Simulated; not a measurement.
Calculated with an electronic-structure code (gas phase, PBE0-D4/def2-TZVP geometries, no zero-point term in ΔE). CBS: MP2 limit from def2 TZ/QZ plus the TZ coupled-cluster correction, frozen cores. This one scheme is used for every species. DFT in def2-TZVPP. B3LYP here is the variant with VWN-RPA as its local correlation; programs differ in this. For Ge, Se outer-core shells are correlated without core-valence functions, which leaves a few kJ/mol of doubt a bond. Scalar relativity is left out up to krypton. Each species was taken in one conformer, which may not be the lowest.

Consider the formal exchange of groups at the Se–C bond: `[SiH3]C[Se][SiH3]` + GeH₄ → `[SiH3][Se][GeH3]` + `C[SiH3]`.

```json
{"level": "r2SCAN-D4", "ΔE (kcal/mol)": "-27.9", "difference from CCSD(T)/CBS": "-1.0"}
{"level": "PBE0-D4", "ΔE (kcal/mol)": "-27.6", "difference from CCSD(T)/CBS": "-0.7"}
{"level": "B3LYP-D4", "ΔE (kcal/mol)": "-26.7", "difference from CCSD(T)/CBS": "0.2"}
{"level": "ωB97M-V", "ΔE (kcal/mol)": "-27.2", "difference from CCSD(T)/CBS": "-0.3"}
{"level": "B2PLYP", "ΔE (kcal/mol)": "-27.7", "difference from CCSD(T)/CBS": "-0.8"}
{"level": "PBE", "ΔE (kcal/mol)": "-27.3", "difference from CCSD(T)/CBS": "-0.4"}
{"level": "r2SCAN", "ΔE (kcal/mol)": "-28.2", "difference from CCSD(T)/CBS": "-1.3"}
{"level": "B3LYP", "ΔE (kcal/mol)": "-28.1", "difference from CCSD(T)/CBS": "-1.2"}
{"level": "HF/def2-TZVPP", "ΔE (kcal/mol)": "-30.0", "difference from CCSD(T)/CBS": "-3.1"}
{"level": "MP2/def2-TZVPP", "ΔE (kcal/mol)": "-27.2", "difference from CCSD(T)/CBS": "-0.3"}
{"level": "CCSD/def2-TZVPP", "ΔE (kcal/mol)": "-27.0", "difference from CCSD(T)/CBS": "-0.1"}
{"level": "CCSD(T)/def2-TZVPP", "ΔE (kcal/mol)": "-26.4", "difference from CCSD(T)/CBS": "0.5"}
{"level": "HF/def2-QZVPP", "ΔE (kcal/mol)": "-29.8", "difference from CCSD(T)/CBS": "-2.9"}
{"level": "MP2/def2-QZVPP", "ΔE (kcal/mol)": "-27.4", "difference from CCSD(T)/CBS": "-0.5"}
{"level": "MP2/CBS(def2)", "ΔE (kcal/mol)": "-27.7", "difference from CCSD(T)/CBS": "-0.8"}
{"level": "CCSD/CBS(def2)", "ΔE (kcal/mol)": "-27.5", "difference from CCSD(T)/CBS": "-0.6"}
{"level": "CCSD(T)/CBS", "ΔE (kcal/mol)": "-26.9", "difference from CCSD(T)/CBS": "0"}
```

Largest T1 diagnostic among the species: 0.012.

The D4 term adds +1.4 kcal/mol with B3LYP and +0.8 kcal/mol with PBE0; it sums over pairs of atoms, weighted by their polarisabilities, and B3LYP, whose exchange is more repulsive, gets the larger term. In def2-TZVPP, CCSD(T) changes the Hartree–Fock value by +3.6 kcal/mol (the triples alone add +0.5 kcal/mol) and MP2 changes it by +2.8 kcal/mol. From PBE to PBE0 (25 % exact exchange), in def2-TZVPP and without D4, ΔE moves by −1.0 kcal/mol.

CCSD(T)/CBS has its own doubt, a few kJ/mol and more with outer-core shells, so smaller differences from it don't rank the levels.

Wall-clock times of runs on species here (5 to 12 atoms): PBE0-D4/def2-TZVPP single point (4 runs), 0.7 to 4.4 s each on 2 to 4 threads; r2SCAN-D4/def2-TZVPP single point (4 runs), 1.4 to 4.3 s each on 2 to 4 threads; wB97M-V/def2-TZVPP single point (4 runs), 2.7 to 14 s each on 2 to 4 threads; PBE0-D4/def2-TZVP relaxation (4 runs), 2.5 to 26 s each on 2 to 4 threads; MP2/def2-QZVPP single point (2 runs), 15 to 32 s each on 4 threads; CCSD(T)/def2-TZVPP single point (4 runs), 2.8 s to 3.4 min each on 2 to 4 threads. They ran on various AMD EPYC, Arm Neoverse and Intel Xeon processors (where recorded). Some hosts were shared, and the program was a development build.
